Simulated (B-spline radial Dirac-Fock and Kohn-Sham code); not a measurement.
## X-ray lines that fill the K vacancy in Rf⁺

System: Rf⁺, configuration [Rn] 5f14 6d1 7s2 (predicted ground configuration).

Input of the calculation (task.json; shells as n, l, electrons):

```json
{"items": [{
  "Z": 104,
  "q": 1,
  "cfg": [[1, 0, 2], [2, 0, 2], [2, 1, 6], [3, 0, 2], [3, 1, 6], [3, 2, 10], [4, 0, 2], [4, 1, 6], [4, 2, 10], [4, 3, 14], [5, 0, 2], [5, 1, 6], [5, 2, 10], [5, 3, 14], [6, 0, 2], [6, 1, 6], [6, 2, 1], [7, 0, 2]],
  "A": 267,
  "rrms": 5.9532,
  "do": ["binding", "quiet", "decay"],
  "holes": ["K", "L1", "L2", "L3", "M1", "M2", "M3", "M4", "M5", "N1", "N2", "N3", "N4", "N5", "N6", "N7"]
}]}
```

Launch: `python xray_run.py task.json out`

Level of theory: independent-particle radiative and Coulomb Auger rates from relativistic LDA hole-state orbitals, with Dirac-Fock energies; a B-spline atomic structure program.

```
        line  multipole  energy (eV)  rate (s⁻¹)  share (%)
        K-L1         M1     125822.6    6.74e+14      0.301
  Kα2 (K-L2)         E1     126826.8    6.90e+16       30.8
  Kα1 (K-L3)         E1     133928.1    1.03e+17       46.1
        K-M1         M1     148607.4    2.18e+14     0.0974
  Kβ3 (K-M2)         E1     149068.4    1.20e+16       5.34
  Kβ1 (K-M3)         E1     150768.5    2.44e+16       10.9
Kβ5'' (K-M4)         E2     151471.1    5.53e+14      0.247
 Kβ5' (K-M5)         E2     151783.7    5.80e+14      0.259
        K-N1         M1     154530.1    6.66e+13     0.0297
Kβ2'' (K-N2)         E1     154746.9    3.08e+15       1.37
 Kβ2' (K-N3)         E1     155220.2    6.73e+15       3.00
        K-N4         E2     155557.3    1.78e+14     0.0792
        K-N5         E2     155639.3    1.88e+14     0.0839
        K-O2         E1     156346.1    8.30e+14      0.370
        K-O3         E1     156470.5    1.80e+15      0.804
        K-O4         E2     156607.3    4.34e+13     0.0193
        K-O5         E2     156625.8    4.53e+13     0.0202
        K-P2         E1     156749.5    1.50e+14     0.0670
        K-P3         E1     156771.1    2.84e+14      0.127
```

The listed lines hold 100.0 % of the radiative rate. The radiative width is 148 eV in the length form and 151 eV in the velocity form; the two differ because the transition energies are not eigenvalue differences of the potential that gave the orbitals. Kα2/Kα1 is 0.668 and Kβ/Kα is 0.297.
